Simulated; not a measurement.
The americium ion Am2+, configuration [Rn] 5f7. Method: scalar-relativistic Kohn-Sham, exchange-only r2SCAN, spin-polarised, spherical densities, finite nucleus; open shells are filled with parallel spins first (spin-orbit coupling, left out, can overturn this in heavy ions); meta-GGA in the generalised Kohn-Sham scheme; Fermi nuclear charge, rms radius 5.9048 fm; computed with a radial shooting solver on a logarithmic mesh with Libxc functionals.

Unscreened Slater integrals over Kohn-Sham orbitals (cm^-1). They are taken over the spin-up orbitals.

| integral | value |
|---|---|
| F0(5f,5f) | 154850 |
| F2(5f,5f) | 75656 |
| F4(5f,5f) | 48925 |
| F6(5f,5f) | 35745 |
| F0(5f,6p) | 127890 |
| F2(5f,6p) | 57708 |
| G2(5f,6p) | 40054 |
| G4(5f,6p) | 29177 |
| F0(5f,6s) | 146440 |
| G3(5f,6s) | 47140 |
| F0(5f,5d) | 184700 |
| F2(5f,5d) | 85730 |
| F4(5f,5d) | 54732 |
| G1(5f,5d) | 100790 |
| G3(5f,5d) | 62073 |
| G5(5f,5d) | 44222 |
| F0(6p,6p) | 115300 |
| F2(6p,6p) | 63011 |
| F0(6p,6s) | 126040 |
| G1(6p,6s) | 78288 |
| F0(6p,5d) | 141060 |
| F2(6p,5d) | 46378 |
| G1(6p,5d) | 13459 |
| G3(6p,5d) | 12868 |
| F0(6s,6s) | 142060 |
| F0(6s,5d) | 167600 |
| G2(6s,5d) | 28512 |
| F0(5d,5d) | 238360 |
| F2(5d,5d) | 126330 |
| F4(5d,5d) | 86103 |

Derived for the open shells (J is the average intra-shell exchange parameter used in DFT+U). 5f: F4/F2 = 0.647, F6/F2 = 0.472, J = (286 F2 + 195 F4 + 250 F6)/6435 = 6234 cm^-1.

The calculation behind this took 0.3 s of wall time on one thread (processor not recorded).
